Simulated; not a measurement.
As I, configuration [Ar] 3d10 4s2 4p3. Calculated with a radial shooting solver on a logarithmic mesh with Libxc functionals: Dirac Kohn-Sham, Wu-Cohen GGA, spin-unpolarised, spherical densities, finite nucleus; open shells fill j = l - 1/2 first; Fermi nuclear charge, rms radius 4.0968 fm.

Unscreened Slater integrals over Kohn-Sham orbitals (eV). Large and small components are both included.

integral,value
"F0(4p3/2,4p3/2)",9.6489
"F2(4p3/2,4p3/2)",4.9031
"F0(4p3/2,4p1/2)",9.7496
"G2(4p3/2,4p1/2)",4.9522
"F0(4p3/2,4s1/2)",10.859
"G1(4p3/2,4s1/2)",6.8291
"F0(4p3/2,3d5/2)",12.830
"F2(4p3/2,3d5/2)",2.3147
"G1(4p3/2,3d5/2)",0.80065
"G3(4p3/2,3d5/2)",0.70125
"F0(4p1/2,4p1/2)",9.8539
"F0(4p1/2,4s1/2)",11.006
"G1(4p1/2,4s1/2)",7.0182
"F0(4p1/2,3d5/2)",13.082
"G3(4p1/2,3d5/2)",0.74114
"F0(4s1/2,4s1/2)",12.681
"F0(4s1/2,3d5/2)",16.287
"G2(4s1/2,3d5/2)",1.4619
"F0(3d5/2,3d5/2)",36.934
"F2(3d5/2,3d5/2)",17.353
"F4(3d5/2,3d5/2)",10.849

Time and hardware: the run behind this needed 0.16 s of wall time on one thread (processor not recorded).
